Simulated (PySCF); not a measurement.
[Cu(OH)2]- (charge -1 and singlet state).
Structure used (PBE0-D3(BJ)/def2-SVP), in Å, numbered top down from 1:
```
atom  x, y, z in Å
Cu1   -0.002   -0.001    0.000
O2     0.006    0.001    1.830
H3    -0.405    0.846    2.051
O4    -0.012   -0.004   -1.830
H5     0.414   -0.842   -2.051
```

Jobs on this species (5 atoms, 48 electrons) with PySCF (density fitting). Hardware of each: an Arm Neoverse V1 with one thread, no GPU, on a shared host. Times come from a shared host and carry two figures at best.

| level and settings | work | basis functions | SCF cycles | wall time |
| --- | --- | --- | --- | --- |
| PBE/pcSseg-1 (pcSseg-2 on Cu) | shieldings | 117 | ? | ? |
| PBE0-D3(BJ)/def2-SVP, grid level 1 | geometry optimisation from a GFN2-xTB start | 69 | ? | ? |
| B3LYP/pcSseg-1 (pcSseg-2 on Cu) | shieldings | 117 | ? | ? |
| PBE0/pcSseg-1 (pcSseg-2 on Cu) | shieldings, charges and field gradients | 117 | 13 | 6.8 s |
| CAM-B3LYP/def2-SVPD | 15 singlets by full TDDFT, 4 Tamm–Dancoff triplets, polarisability | 96 | 13 | 7.0 s |
| PBE/pcJ-1 | spin–spin couplings from 4 perturbed nuclei | 119 | 17 | 7.7 s |

Fill in the missing figures.

- PBE/pcSseg-1 (pcSseg-2 on Cu); shieldings: 8.2 s, 17 SCF cycles
- PBE0-D3(BJ)/def2-SVP, grid level 1; geometry optimisation from a GFN2-xTB start: 7.6 s, 35 SCF cycles
- B3LYP/pcSseg-1 (pcSseg-2 on Cu); shieldings: 4.6 s, 13 SCF cycles

What do all jobs in the table cost together?

About 42 s; the longest takes about 20 % of that, and about 1.8 times as long as the shortest.
